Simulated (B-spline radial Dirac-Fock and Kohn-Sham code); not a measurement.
Two-hole binding energies of Lr³⁺

System: the Lr³⁺ ion, 1s2 2s2 2p6 3s2 3p6 3d10 4s2 4p6 4d10 4f14 5s2 5p6 5d10 5f13 6s2 6p6 7s1 (not the ground configuration).

Input file task.json (cfg lists n, l and occupation; rrms is the nuclear radius in fm):

```json
{"items": [{
  "Z": 103,
  "q": 3,
  "cfg": [[1, 0, 2], [2, 0, 2], [2, 1, 6], [3, 0, 2], [3, 1, 6], [3, 2, 10], [4, 0, 2], [4, 1, 6], [4, 2, 10], [4, 3, 14], [5, 0, 2], [5, 1, 6], [5, 2, 10], [5, 3, 13], [6, 0, 2], [6, 1, 6], [7, 0, 1]],
  "A": 266,
  "rrms": 5.9465,
  "do": ["binding", "quiet", "double"]
}]}
```

Command: `python xray_run.py task.json out`

The computed values come from a B-spline atomic structure program: multi-electron Dirac-Fock with separately optimised hole states, Breit and Lamb-shift corrections added in first order. U is the two-hole binding energy less the two single-hole energies, the effective repulsion of the holes after relaxation. Each two-hole energy is an average over J within one jj subconfiguration.

| holes | E(a) (eV) | E(b) (eV) | E(ab) (eV) | U (eV) |
| --- | --- | --- | --- | --- |
| 1s⁻¹ 2p1/2⁻¹ | 152998.6 | 29144.7 | 182953.2 | 810.0 |
| 1s⁻¹ 2p3/2⁻¹ | 152998.6 | 22399.8 | 175917.8 | 519.4 |
| 1s⁻¹ 3p3/2⁻¹ | 152998.6 | 5912.6 | 159085.0 | 173.7 |
| 1s⁻¹ 3d3/2⁻¹ | 152998.6 | 5220.6 | 158387.9 | 168.7 |
| 1s⁻¹ 3d5/2⁻¹ | 152998.6 | 4921.7 | 158074.9 | 154.6 |
| 2p1/2⁻² | 29144.7 | 29144.7 | 58834.3 | 545.0 |
| 2s⁻¹ 2p3/2⁻¹ | 30134.0 | 22399.8 | 52860.5 | 326.6 |
| 2p1/2⁻¹ 3s⁻¹ | 29144.7 | 7977.0 | ? | ? |
| 2s⁻¹ 3d5/2⁻¹ | 30134.0 | 4921.7 | 35207.8 | 152.0 |
| 3p1/2⁻¹ 3p3/2⁻¹ | 7523.8 | 5912.6 | 13541.6 | 105.1 |
| 3p3/2⁻² | 5912.6 | 5912.6 | 11924.0 | 98.8 |
| 4d3/2⁻² | 1237.2 | 1237.2 | 2517.6 | 43.1 |
| 4d3/2⁻¹ 4d5/2⁻¹ | 1237.2 | 1159.3 | 2439.7 | 43.1 |
| 5p3/2⁻² | 354.4 | 354.4 | 732.3 | 23.4 |

Q: Give the missing two-hole energy and U.

A: E(ab) = 37286.4 eV and U = 164.8 eV.
